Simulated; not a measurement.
Species: the samarium ion Sm3+. Configuration: [Xe] 4f4 6p1 (not the ground configuration). All-electron calculation, Dirac Kohn-Sham, LDA (Slater exchange, Perdew-Wang correlation), spin-unpolarised, spherical densities, point nucleus; open shells fill j = l - 1/2 first. Program: a radial shooting solver on a logarithmic mesh with Libxc functionals.

Normalised radial functions P(r) = r R(r) (large component), r in bohr:

```
   r/bohr * 4d5/2, o 4f5/2, + 6p1/2 (the largest magnitude, 1.32, reaches the edge; | marks zero, & curves that meet)
 0.003166                             &
 0.004257                             &
 0.005769                             &
 0.007819                             &
  0.01051                             &+
  0.01425                             &+
  0.01931                             &+
  0.02596                             o*+
  0.03518                             o &
  0.04768                             o + *
  0.06411                             o +    *
  0.08688                             +o         *
   0.1177                            +| o            *
   0.1583                          +  |   o           *
   0.2146                           + |       o  *
   0.2908                           * |+            o
   0.3909            *                |   +              o
   0.5298  *                          |   +                 o
   0.7181    *                       +|                    o
   0.9732             *         +     |                o
    1.308                      *+     |           o
    1.773                           * +      o
    2.403                             *  o     +
    3.231                             *o           +
    4.379                             &         +
    5.935                             &   +
    7.979                             &+
    10.81                             &
```

4d5/2: eigenvalue -169.91 eV, 1 radial node at r = 0.281 bohr, <r> = 0.668 bohr, 90 % of the charge inside 1.00 bohr. 4f5/2: eigenvalue -43.945 eV, 0 radial nodes, <r> = 0.846 bohr, 90 % of the charge inside 1.41 bohr. 6p1/2: eigenvalue -20.188 eV, 4 radial nodes at r = 0.0937, 0.278, 0.685, 1.75 bohr, <r> = 3.47 bohr, 90 % of the charge inside 4.90 bohr.

The run behind this needed 0.18 s on one thread (processor not recorded).
